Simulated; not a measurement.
`OB1N=CO1` + H₂S → `SB1N=CO1` + H₂O at 700 K and 1 bar (ligand exchange at a B–O bond).

Computed with an electronic-structure code on PBE0-D4/def2-TZVP structures; ΔE is electronic, products minus reactants. CCSD(T)/CBS is the MP2 limit (def2-TZVPP, def2-QZVPP) plus CCSD(T) − MP2 in def2-TZVPP, frozen cores. This one scheme is used for every species. One conformer a species, not always the lowest.

```csv
species,CCSD(T)/CBS energy (Eh),H − E (kJ/mol),S (J/(mol·K))
`OB1N=CO1`,-269.15211,165.6,364.2
H₂S,-398.97279,64.8,236.9
`SB1N=CO1`,-591.72046,155.1,386.8
H₂O,-76.37941,80.5,218.4
```

H − E and S are ideal-gas, rigid-rotor, harmonic terms from PBE0-D4/def2-TZVP, for one conformer and one mirror image of each species. 1 Eh = 2625.50 kJ/mol, R = 8.31446 J/(mol·K).

Problem. By hand: ΔE, ΔH, ΔS and ΔG.

Solution. ΔE = (-591.72046) + (-76.37941) − (-269.15211) − (-398.97279) = 0.02503 Eh = 65.7 kJ/mol. Δ(H − E) = 155.1 + 80.5 − 165.6 − 64.8 = 5.2, so ΔH = 70.9 kJ/mol. ΔS = 386.8 + 218.4 − 364.2 − 236.9 = 4.1 J/(mol·K). ΔG = 70.9 − 700 × (4.1)/1000 = 68.0 kJ/mol.

Problem. By hand: the equilibrium constant, and the temperature at which ΔG would vanish if ΔH and ΔS stayed fixed.

Solution. log₁₀ K = −ΔG/(RT ln 10) = -5.1. ΔG = 0 at ΔH/ΔS = 17293 K, far beyond where these terms or the molecules hold.

The number of gas molecules stays the same, so ΔS is small and ΔH decides. A doubt of 5 kJ/mol in ΔE shifts log₁₀ K by 0.4 here. Other conformers and mirror images would add mixing entropy, several J/(mol·K) or more a flexible species. These are equilibria of isolated gas molecules and say nothing of rates. Largest T1 diagnostic: 0.016 (customary marks: 0.02 for closed shells, 0.045 for open ones).

Wall-clock times of runs on species here (3 to 7 atoms): PBE0-D4/def2-TZVPP single point (4 runs), 0.2 to 3.1 s each; PBE0-D4/def2-TZVP relaxation (4 runs), 0.6 to 35 s each; MP2/def2-QZVPP single point (2 runs), 10 to 18 s each; PBE0-D4/def2-TZVP vibrational analysis (4 runs), 0.8 s to 1.8 min each. They ran on 2 threads of Arm Neoverse V1 or Intel Xeon Platinum 8581C (where recorded). Some hosts were shared, so the times are rough. The program was a development build.
